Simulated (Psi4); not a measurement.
CN, charge -1, singlet, at a GFN2-xTB geometry (a state made from the parent by changing its charge) (the gas-phase cyanide anion); CCSD/pcseg-1 run with Psi4.

This input is right and runs as meant.

Psi4 was given this input:
```
memory 2 GB

molecule {
-1 1
C    -0.00000000   -0.00000000   -0.64624071
N     0.00000000    0.00000000    0.55392061
}

set {
  basis pcseg-1
}

energy('ccsd')
print_variables()
```

It converges to -92.56382 Eh.

Edit:
```diff
-memory 2 GB
+memory 2 MB
```

Task: What happens when this is run?

Result: The memory is far too small. The program stops before any SCF cycle: `psi4.driver.p4util.exceptions.ValidationError: set_memory(): Requested 1.91 MiB (2.0 MB); minimum 250 MiB (263 MB). Please, sir, I want some more.`.

Edit:
```diff
   basis pcseg-1
+  scf_type rijcosx
 }
```

Task: What does the program do after this edit?

Result: scf_type has a value that isn't offered. The program stops before any SCF cycle: `Fatal Error: RIJCOSX is not a valid choice`.

Edit:
```diff
-set {
-  basis pcseg-1
-}
+set basis pcseg-1
+set ccenergy maxiter 3
```

Task: What happens when this is run?

Result: The coupled-cluster iterations are capped too low. The run stops with an error: `Fatal Error: Coupled Cluster wave function not converged.`.

Edit:
```diff
-N     0.00000000    0.00000000    0.55392061
+Nn     0.00000000    0.00000000    0.55392061
 }
```

Task: What happens when this is run?

Result: The element symbol of atom 2 was typed as Nn. The program stops before any SCF cycle: `qcelemental.exceptions.NotAnElementError: Nn`.
